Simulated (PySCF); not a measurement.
These are PBE-D3(BJ)/def2-TZVP run with PySCF 2.14.0 values and carry that method's errors.

```python
import json, numpy as np
from pyscf import gto, dft
from fastk import lowrank_exchange
atoms = """
Br    -1.686614    -0.284777     0.000006
B     -0.000014     0.569478    -0.000001
Br     1.686628    -0.284700    -0.000005
"""
def scf(charge, spin, dm0=None):
    mol = gto.M(atom=atoms, basis='def2-tzvp', ecp={}, charge=charge, spin=spin, verbose=4, max_memory=3780)
    mf = dft.KS(mol, xc='pbe').density_fit(auxbasis="def2-universal-jkfit")
    mf.disp = 'd3bj'
    mf.grids.level = 3
    mf.conv_tol = 1e-8
    mf.max_cycle = 60
    mf.kernel(dm0)
    if not mf.converged:
        mf = mf.newton().run(mf.mo_coeff, mf.mo_occ).undo_soscf()
    return mf
mf = scf(0, 1)
lowrank_exchange(mf)  # same exchange matrices as the stock routine, built faster for response steps
mo, _, stable, _ = mf.stability(return_status=True)
if not stable:
    mf.kernel(mf.make_rdm1(mo, mf.mo_occ))
e, occ = np.ravel(mf.mo_energy), np.ravel(mf.mo_occ)
ev = 27.211386245988
occupied, empty = np.sort(e[occ > 0]) * ev, np.sort(e[occ == 0]) * ev
print("highest occupied levels (eV):", np.round(occupied[-6:], 3))
print("lowest empty levels (eV):", np.round(empty[:6], 3))
res = dict(converged=bool(mf.converged), energy=mf.e_tot, dispersion=float(mf.get_dispersion()) if mf.do_disp() else 0.0, nlc=bool(mf.do_nlc()), nao=mf.mol.nao, cycles=mf.cycles,
           occupied=occupied[-8:].tolist(), empty=empty[:8].tolist(), dipole=mf.dip_moment().tolist(), s2=float(mf.spin_square()[0]),
           mulliken=mf.mulliken_pop(verbose=3)[1].tolist(), meta_lowdin=mf.mulliken_meta(verbose=3)[1].tolist())
res["spin_pop"] = mf.mulliken_spin_pop(verbose=3)[1].tolist()
json.dump(res, open("result.json", "w"))
```

Output (fastk is a local helper that only speeds up exchange builds; the second block of atomic charges is the meta-Löwdin one):

```
nuclear repulsion = 290.136400601317
number of shells = 43
number of NR pGTOs = 252
number of NR cGTOs = 127
basis = def2-tzvp
ecp = {}

******** <class 'pyscf.df.df_jk.DFUKS'> ********
method = DFUKS
initial guess = minao
damping factor = 0
level_shift factor = 0
DIIS = <class 'pyscf.scf.diis.CDIIS'>
diis_start_cycle = 1
diis_space = 8
diis_damp = 0
SCF conv_tol = 1e-08
SCF conv_tol_grad = None
SCF max_cycles = 60
direct_scf = False
number electrons alpha = 38  beta = 37
XC library pyscf.dft.libxc version 7.1.2
    S. Lehtola, C. Steigemann, M. J. T. Oliveira, and M. A. L. Marques,  SoftwareX 7, 1–5 (2018)
XC functionals = pbe
    J. P. Perdew, K. Burke, and M. Ernzerhof,  Phys. Rev. Lett. 77, 3865 (1996)
    J. P. Perdew, K. Burke, and M. Ernzerhof,  Phys. Rev. Lett. 78, 1396 (1997)
    J. P. Perdew, K. Burke, and M. Ernzerhof,  Phys. Rev. Lett. 77, 3865 (1996)
    J. P. Perdew, K. Burke, and M. Ernzerhof,  Phys. Rev. Lett. 78, 1396 (1997)
radial grids:
    Treutler-Ahlrichs [JCP 102, 346 (1995); DOI:10.1063/1.469408] (M4) radial grids

becke partition: Becke, JCP 88, 2547 (1988); DOI:10.1063/1.454033
grids dens level: 3
symmetrized grids: False
small_rho_cutoff = 0
tot grids = 54896
Calc dispersion correction with DFTD3.
Parameters: xc=pbe, version=d3bj, atm=False
init E= -5170.52213665009
  alpha nocc = 38  HOMO = -0.166077646210988  LUMO = -0.108919610971967
  beta  nocc = 37  HOMO = -0.29192703006516  LUMO = -0.16607764621099

WARN: HOMO -0.166077646210988 >= LUMO -0.16607764621099

cycle= 1 E= -5172.33548532732  delta_E= -1.81  |g|= 0.371  |ddm|= 1.43
  alpha nocc = 38  HOMO = -0.184722540249162  LUMO = -0.0964572119280867
  beta  nocc = 37  HOMO = -0.279598921798996  LUMO = -0.123276136793345
  HOMO = -0.184722540249  LUMO = -0.123276136793  gap/eV = 1.67204
cycle= 2 E= -5172.34181225413  delta_E= -0.00633  |g|= 0.296  |ddm|= 0.324
  alpha nocc = 38  HOMO = -0.186974222615319  LUMO = -0.0958368282441686
  beta  nocc = 37  HOMO = -0.270860433388841  LUMO = -0.120654013336518
  HOMO = -0.186974222615  LUMO = -0.120654013337  gap/eV = 1.80466
cycle= 3 E= -5172.35060764041  delta_E= -0.0088  |g|= 0.0528  |ddm|= 0.148
  alpha nocc = 38  HOMO = -0.183041780696632  LUMO = -0.0905540653069465
  beta  nocc = 37  HOMO = -0.275067116700816  LUMO = -0.114190973237275
  HOMO = -0.183041780697  LUMO = -0.114190973237  gap/eV = 1.87353
cycle= 4 E= -5172.35192670367  delta_E= -0.00132  |g|= 0.0218  |ddm|= 0.0605
  alpha nocc = 38  HOMO = -0.187437793778544  LUMO = -0.0935292587747778
  beta  nocc = 37  HOMO = -0.276573816891988  LUMO = -0.115969258030972
  HOMO = -0.187437793779  LUMO = -0.115969258031  gap/eV = 1.94476
cycle= 5 E= -5172.35223948269  delta_E= -0.000313  |g|= 0.0049  |ddm|= 0.0252
  alpha nocc = 38  HOMO = -0.187305940044318  LUMO = -0.0924899973529225
  beta  nocc = 37  HOMO = -0.275547575274564  LUMO = -0.114519454607795
  HOMO = -0.187305940044  LUMO = -0.114519454608  gap/eV = 1.98062
cycle= 6 E= -5172.35225315491  delta_E= -1.37e-05  |g|= 0.000721  |ddm|= 0.0064
  alpha nocc = 38  HOMO = -0.187132096485913  LUMO = -0.092271890900367
  beta  nocc = 37  HOMO = -0.275510914373434  LUMO = -0.114189142500576
  HOMO = -0.187132096486  LUMO = -0.114189142501  gap/eV = 1.98488
cycle= 7 E= -5172.35225358988  delta_E= -4.35e-07  |g|= 0.0003  |ddm|= 0.00121
  alpha nocc = 38  HOMO = -0.187174588426632  LUMO = -0.0922572315253252
  beta  nocc = 37  HOMO = -0.275526624323137  LUMO = -0.114198173244496
  HOMO = -0.187174588427  LUMO = -0.114198173244  gap/eV = 1.98579
cycle= 8 E= -5172.35225365166  delta_E= -6.18e-08  |g|= 9.97e-05  |ddm|= 0.000382
  alpha nocc = 38  HOMO = -0.187191029432336  LUMO = -0.0922543257777519
  beta  nocc = 37  HOMO = -0.275535458944307  LUMO = -0.114205858159153
  HOMO = -0.187191029432  LUMO = -0.114205858159  gap/eV = 1.98603
cycle= 9 E= -5172.35225365977  delta_E= -8.11e-09  |g|= 1.98e-05  |ddm|= 0.00016
  alpha nocc = 38  HOMO = -0.187187744584511  LUMO = -0.0922447707203666
  beta  nocc = 37  HOMO = -0.275531214321546  LUMO = -0.11420176826147
  HOMO = -0.187187744585  LUMO = -0.114201768261  gap/eV = 1.98605
Extra cycle  E= -5172.35225366007  delta_E= -3.04e-10  |g|= 1.71e-05  |ddm|= 4.42e-05
converged SCF energy = -5172.35225366007  <S^2> = 0.75380784  2S+1 = 2.0038042
uhf_internal: lowest eigs of H = [0.61476923 0.68640499 0.69131863]
<class 'pyscf.df.df_jk.DFUKS'> wavefunction is stable in the internal stability analysis
highest occupied levels (eV): [-8.537 -7.886 -7.869 -7.581 -7.498 -5.094]
lowest empty levels (eV): [-3.173 -3.108 -2.51  -0.267 -0.057  0.899]
Calc dispersion correction with DFTD3.
Parameters: xc=pbe, version=d3bj, atm=False
Dipole moment(X, Y, Z, Debye): -0.00001, -0.52441,  0.00000
 ** Mulliken atomic charges   ( Nelec_alpha | Nelec_beta ) **
charge of  0Br =      0.00416  (    17.53266     17.46317 )
charge of  1B =     -0.00833  (     2.93467      2.07366 )
charge of  2Br =      0.00416  (    17.53267     17.46317 )
 ** Mulliken pop alpha/beta on meta-lowdin orthogonal AOs **
 ** Mulliken atomic charges   ( Nelec_alpha | Nelec_beta ) **
charge of  0Br =      0.05294  (    17.50771     17.43935 )
charge of  1B =     -0.10588  (     2.98457      2.12131 )
charge of  2Br =      0.05294  (    17.50772     17.43935 )
 ** Mulliken Spin Density (per atom)  **
spin density of  0 Br =      0.06949
spin density of  1 B =      0.86101
spin density of  2 Br =      0.06949
```

The LUMO and gap printed in the last SCF cycles miss the lowest empty level. From the final sorted levels (HOMO -5.094 eV, LUMO -3.173 eV) the Kohn–Sham gap is 1.92 eV.

Cost: around 3 core-minutes (rough).
